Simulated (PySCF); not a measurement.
# Dipole polarisabilities along the 6p block

Calculated with PySCF 2.14 for the ground configurations, without spin-orbit coupling: coupled response for Hartree-Fock and DFT, finite fields for MP2 and CCSD(T), with Tl 5s2 5p6 5d10; Pb 5s2 5p6 5d10; Bi 5s2 5p6 5d10; Po 5s2 5p6 5d10; At 5s2 5p6 5d10; Rn 5s2 5p6 5d10 frozen. Mean α in bohr³, C₆ of like pairs in atomic units.

```
                                                        species  α UHF  α PBE  α PBE0  α MP2  α CCSD(T)  α recommended (Schwerdtfeger and Nagle)  C₆ UHF  C₆ PBE  C₆ PBE0
Tl [Xe] 4f14 5d10 6s2 6p1 (aug-cc-pwCVDZ-PP with ECP60MDF, ECP)  76.27  83.05   77.72  75.41      74.27                                   50 ± 2   821.8   848.5    799.5
Pb [Xe] 4f14 5d10 6s2 6p2 (aug-cc-pwCVDZ-PP with ECP60MDF, ECP)  61.75  67.11   63.74  61.32      61.21                                   47 ± 3   729.4   779.9    739.1
Bi [Xe] 4f14 5d10 6s2 6p3 (aug-cc-pwCVDZ-PP with ECP60MDF, ECP)  49.35  53.68   51.29  49.09      49.30                                   48 ± 4   596.9   648.3    616.3
Po [Xe] 4f14 5d10 6s2 6p4 (aug-cc-pwCVDZ-PP with ECP60MDF, ECP)  43.24  47.03   45.28  43.84      44.31                                   44 ± 4   533.1   584.3    559.5
At [Xe] 4f14 5d10 6s2 6p5 (aug-cc-pwCVDZ-PP with ECP60MDF, ECP)  36.66  39.70   38.41  37.26      37.64                                   42 ± 4   452.6   495.7    477.1
                  Rn [Rn] (aug-cc-pwCVDZ-PP with ECP60MDF, ECP)  31.21  33.66   32.66  31.68      31.96                                   35 ± 2   382.4   417.7    403.2
```

Hartree-Fock lacks correlation. MP2 and CCSD(T) carry the error of the frozen core. All values carry a basis error, and heavy open shells lack spin-orbit coupling.

Timing: 3 of the runs behind this (PySCF) needed 0.64 to 4 s of wall time each, on one thread of Arm Neoverse V1. The hosts were shared with other jobs. Work shared with other runs, such as the integrals, isn't counted.
